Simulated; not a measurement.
In(F)2(OH)(OH2) (F₂H₃InO₂), SMILES O.[OH][In]([F])[F] (of its parts, which are bonded in the computed structure), neutral, multiplicity 1.

Geometry optimised at r2SCAN-D4/def2-SVP. The structure was generated by enumeration; whether it is a known compound was not checked. The def2 effective core potentials stand for the cores of In; spin–orbit coupling is left out. One conformer was computed; it need not be the lowest.

Two levels are set side by side: PBE/def2-SVPD and CAM-B3LYP/def2-SVPD. Energy differences of separate SCF runs at the same geometry; the states with an electron removed or added have multiplicity 2 and 2. Differences are taken from unrounded values.

```json
[
 {"quantity": "vertical ionisation energy (eV)", "PBE": "11.11"},
 {"quantity": "vertical electron affinity (eV)", "PBE": "0.82"},
 {"quantity": "vertical singlet–triplet gap (eV)", "PBE": "4.64"}
]
```

Task: These are the PBE values. What does CAM-B3LYP give? (An estimate is asked for; the answer gives what the named calculation found.)

Result: 
| quantity | CAM-B3LYP | PBE minus CAM-B3LYP |
|---|---|---|
| vertical ionisation energy (eV) | 11.87 | -0.76 |
| vertical electron affinity (eV) | 0.69 | 0.13 |
| vertical singlet–triplet gap (eV) | 5.18 | -0.55 |
